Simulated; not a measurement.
Two isomers of C2H9OPSi: A = `C[SiH](C)OP`, B = `COC[SiH2]P`.

Computed with an electronic-structure code on PBE0-D4/def2-TZVP structures; ΔE is electronic, products minus reactants. CCSD(T)/CBS is the MP2 limit (def2-TZVPP, def2-QZVPP) plus CCSD(T) − MP2 in def2-TZVPP, frozen cores. DFT in def2-TZVPP. B3LYP here is the variant with VWN-RPA as its local correlation; programs differ in this. Each species was taken in one conformer, which may not be the lowest.

Which isomer does CCSD(T)/CBS put lower? Give the gap. (An estimate is asked.)

The program gave: A, by 63.1 kcal/mol.

Give E(B) − E(A) in kcal/mol with PBE0-D4, CCSD/def2-TZVPP, B3LYP-D4, B2PLYP, r2SCAN-D4, HF/def2-TZVPP, B3LYP. (Estimate.)

Computed: PBE0-D4 58.5, CCSD/def2-TZVPP 62.5, B3LYP-D4 61.6, B2PLYP 62.8, r2SCAN-D4 61.6, HF/def2-TZVPP 65.1, B3LYP 60.9. None reverses the order clearly.

Largest T1 diagnostic: 0.012.

From PBE to PBE0 (25 % exact exchange), in def2-TZVPP and without D4, E(B) − E(A) moves by +2.5 kcal/mol. The D4 term adds +0.7 kcal/mol with B3LYP and +0.4 kcal/mol with PBE0; it sums over pairs of atoms, weighted by their polarisabilities, and B3LYP, whose exchange is more repulsive, gets the larger term.

Wall-clock times of runs on species here (14 atoms): r2SCAN-D4/def2-TZVPP single point (2 runs), 3.7 to 11 s each; CCSD(T)/def2-TZVPP single point (2 runs), 6.6 to 9.3 min each. They ran on 4 threads of AMD EPYC 9R14 or Intel Xeon Platinum 8488C. The hosts were shared, and the program was a development build.
